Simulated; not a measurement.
Reactions of BrFGeH$_{2}$ (`[F][GeH2][Br]`).

Program: an electronic-structure code. Geometries: PBE0-D4/def2-TZVP. ΔE: electronic, gas phase. CCSD(T)/CBS is the MP2 limit (def2-TZVPP, def2-QZVPP) plus CCSD(T) − MP2 in def2-TZVPP, frozen cores. This one scheme is used for every species, atoms too. Functionals use def2-TZVPP. B3LYP here is the variant with VWN-RPA as its local correlation; programs differ in this. No spin–orbit coupling; open shells (•) take unrestricted orbitals. Spin–orbit coupling would lower the free atoms: a little for F; clearly for Br, Ge. Bonds to Br, Ge are less sure, by a few kJ/mol each and by 10 to 20 or more in all where they break to atoms, as the def2 sets lack core-valence functions. Scalar relativity is left out up to krypton. One conformer a species, not always the lowest.

| reaction | CCSD(T)/CBS(def2) (eV) |
| --- | --- |
| `[F][GeH2][Br]` + H₂S → `[F][GeH2][SH]` + HBr | 0.31 |
| `[F][GeH2][Br]` → H–F + `[GeH][Br]` | ? |
| `[F][GeH2][Br]` + `O[SiH3]` → `O[SiH2][GeH2][F]` + HBr | 0.77 |
| `[F][GeH2][Br]` + `N=C[SiH3]` → `[F][GeH2]/[N]=C/[SiH3]` + HBr | 0.69 |
| `[F][GeH2][Br]` → Br• + F• + Ge• + 2 H• | 14.71 |
| `[F][GeH2][Br]` → `[F][Ge][Br]` + H₂ | 0.58 |
| `[F][GeH2][Br]` + H₂O → `[OH][GeH2][Br]` + H–F | 0.25 |
| `[F][GeH2][Br]` → F• + `[GeH2][Br]`• | ? |
| `[F][GeH2][Br]` → `FBr` + `[GeH2]` | ? |

Fill in the missing values. (Best estimate.)

Computed: `[F][GeH2][Br]` → H–F + `[GeH][Br]`: +1.69 eV; `[F][GeH2][Br]` → F• + `[GeH2][Br]`•: +5.66 eV; `[F][GeH2][Br]` → `FBr` + `[GeH2]`: +5.71 eV.

Largest T1 diagnostic: 0.013, for `[F][GeH2]/[N]=C/[SiH3]`.

Wall times of runs on species here (2 to 11 atoms): PBE0-D4/def2-TZVPP single point (17 runs), 0.05 to 4.7 s each; CCSD(T)/def2-TZVPP single point (17 runs), 0.1 s to 6.5 min each; PBE0-D4/def2-TZVP relaxation (17 runs), 0.15 to 77 s each; PBE0-D4/def2-TZVP vibrational analysis (15 runs), 0.15 to 77 s each. They ran on 2 to 4 threads of various AMD EPYC and Arm Neoverse processors (where recorded). Some hosts were shared with other jobs. The program was a development build.
